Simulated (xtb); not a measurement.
The aim was a calculation of C₇H₇O (SMILES COc1c[c]ccc1), doublet, at a GFN2-xTB geometry with xtb with GFN2-xTB with ALPB(water).

Input for xtb:
```
$ xtb mol.xyz --gfn 2 --chrg 0 --uhf 1 --alpb water --iterations 3 --json

# file mol.xyz
15

C     -2.71619382    -0.23922739    -0.19628036
O     -1.71539726     0.65853627     0.21840802
C     -0.41327180     0.28001990     0.10394132
C      0.53555447     1.22374249     0.53624467
C      1.84761222     0.89309559     0.44236858
C      2.33454345    -0.28859707    -0.04028834
C      1.38981155    -1.21596845    -0.46553379
C      0.03451983    -0.93768379    -0.39531439
H     -3.66172997     0.26925835    -0.01436561
H     -2.68795508    -1.16808676     0.38276678
H     -2.63033428    -0.47227146    -1.26267211
H      0.18687774     2.16797733     0.92332803
H      3.38939188    -0.50524518    -0.09496425
H      1.71856499    -2.16835611    -0.85676246
H     -0.66709266    -1.68385402    -0.73542069
```

Output, abridged:

```
          :  Broyden damping             0.4000000          :
          :  net charge                          0          :
          :  unpaired electrons                  1          :
          ...................................................
ERROR STOP

Error termination. Backtrace:

 iter      E             dE          RMSdq      gap      omega  full diag
   1    -22.8386481 -0.228386E+02  0.468E+00    2.78       0.0  T
   2    -22.8577751 -0.191270E-01  0.272E+00    2.62       1.0  T
   3    -22.8535451  0.423008E-02  0.105E+00    2.81       1.0  T

   *** convergence criteria cannot be satisfied within 3 iterations ***

         #    Occupation            Energy/Eh            Energy/eV
      -------------------------------------------------------------
         1        2.0000           -0.7191303             -19.5685
       ...           ...                  ...                  ...
        15        2.0000           -0.4712665             -12.8238
        16        2.0000           -0.4550120             -12.3815
        17        2.0000           -0.4488704             -12.2144
        18        2.0000           -0.4348783             -11.8336
        19        2.0000           -0.4091833             -11.1344
        20        2.0000           -0.3827737             -10.4158
        21        1.0000           -0.3290515              -8.9539 (HOMO)
        22                         -0.2258274              -6.1451 (LUMO)
        23                         -0.2126734              -5.7871
        24                         -0.0886293              -2.4117
        25                          0.0393833               1.0717
        26                          0.1127418               3.0679
       ...                                ...                  ...
        39                          0.6657973              18.1173
      -------------------------------------------------------------
                  HL-Gap            0.1032241 Eh            2.8089 eV
             Fermi-level           -0.3166760 Eh           -8.6172 eV

########################################################################
[ERROR] Program stopped due to fatal error
-3- Single point calculation terminated
-2- xtb_calculator_singlepoint: Electronic structure method terminated
-1- scf: Self consistent charge iterator did not converge
########################################################################

abnormal termination of xtb
```

What went wrong, and how is it mended?

--iterations 3 is too few SCF cycles. The run doesn't converge: `-1- scf: Self consistent charge iterator did not converge`. Mend: leave the default.
```diff
-$ xtb mol.xyz --gfn 2 --chrg 0 --uhf 1 --alpb water --iterations 3 --json
+$ xtb mol.xyz --gfn 2 --chrg 0 --uhf 1 --alpb water --json
```
The mended run converges to -22.50740 Eh.
